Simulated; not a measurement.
Species: H3BSi2, SMILES `B1=[SiH][SiH2]1` (charge 0, multiplicity 1).

Question: Give a relaxed geometry from PBE0-D3(BJ)/def2-TZVP.

Answer: This is not unique; one that fits is the end point of this relaxation (other conformers can exist; outside a Z-matrix the atoms follow the SMILES, hydrogens last).
Z-matrix (Å, degrees):
```
Si
H 1 1.4885
H 1 1.4907 2 107.69
B 1 1.8737 2 130.77 3 -164.89
Si 4 1.7913 1 87.71 2 -81.20
H 5 1.4893 4 142.10 1 -109.31
```
